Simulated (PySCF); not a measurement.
Identify the compound

The spectra below were simulated for a compound C5H12O2Si.

1H NMR (400 MHz, computed): δ 5.25 (m, 1H), 5.06 (m, 1H), 4.47 (m, 1H), 4.24 (m, 1H), 3.86 (m, 1H), 3.61 (m, 1H), 3.30 (br s, 1H), 2.09 (m, 1H), 2.02 (m, 1H), 1.79 (m, 1H), 1.31 (m, 1H), 0.59 (m, 1H).

13C{1H} NMR (computed): δ 74.4 (CH2), 72.8 (CH2), 31.0 (CH2), 28.3 (CH2), 26.6 (CH).

[PySCF: PBE0/pcSseg-1 with gauge-including orbitals; geometry from GFN2-xTB; relativity neglected; no solvent model; a single conformation]

Referencing at the same level of theory: 1H (σ = 31.72 ppm), 13C (σ = 186.93 ppm) vs TMS.

**Question.** Which candidate is it?
A. CC(C)CC(=O)O[SiH3]
B. CO[C@@H]([SiH3])OC1CC1
C. O[SiH2][C@H]1CCCOC1
D. CO[SiH](OC)C1CC1
E. CC[SiH]1OCCCO1

**Answer.** C. 

1. The formula gives 1 degree of unsaturation (1 ring in the answer).
2. 5 carbon signals for 5 carbons: no two carbons are equivalent.
3. Carbon types of the structure: 1 × CH, 4 × CH2, leaving 3 H on heteroatoms.
4. δC 74.4, 72.8: sp3 CH2 bonded to O; pulled downfield by the heteroatom.
5. δC 31.0, 28.3: sp3 CH2 in a ring; saturated and bonded to C and H only.
6. δH 4.47, 4.24, 3.86, 3.61: hydrogen on an sp3 CH2 bonded to O; its carbon carries O, hence the downfield position.
7. δH 3.30: hydrogen on an oxygen bonded to Si; labile proton, position sensitive to the medium.
8. δH 0.59: hydrogen on an sp3 CH bonded to Si; an electropositive neighbour shields it, as in TMS itself.

The others: CO[SiH](OC)C1CC1 would give 3 carbon signals, not 5; CC(C)CC(=O)O[SiH3] would give 4 carbon signals, not 5; CC[SiH]1OCCCO1 would give 4 carbon signals, not 5; CO[C@@H]([SiH3])OC1CC1 would give 8 signals for carbon-bound and other non-exchanging H, not 11.

The OH or NH signal is concentration- and solvent-dependent in practice; the value given is the gas-phase one. Shifts are as computed. Against solution values, carbons near 30 ppm lie about +3 ppm off and those near 130 ppm about +5 ppm. Of 1309 compounds with measured shifts, 239 miss one by over three times the rms of a fit or turn the order of signals round; such compounds aren't used in these exercises. No couplings were computed; multiplicities are counted from neighbouring protons, with m where these are inequivalent, close in shift, in a saturated or five-membered ring or joined by F or P, and br s for small geminal =CH2 splittings.

Run times: 5 timed runs behind this (PBE0/pcSseg-1 NMR shielding; inputs of 20 atoms) needed 45 to 89 s of wall time each (median 51 s), on one thread of various Arm Neoverse and Intel Xeon processors. The hosts were shared, so the times are rough.
